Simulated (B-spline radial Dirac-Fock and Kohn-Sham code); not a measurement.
Calculated with a radial B-spline solver, using Dirac-Fock ΔSCF + Breit + QED. Free neutral atoms.

Question: Order these X-ray lines by photon energy, lowest first.
A. Au Mα1
B. Te Lβ6
C. Cf Mα1
D. Te Lη
E. Sc Kβ3
F. Np Mα2

Answer: A (2125.0 eV), F (3251.4 eV), D (3603.3 eV), C (3726.9 eV), B (4164.3 eV), E (4460.2 eV).
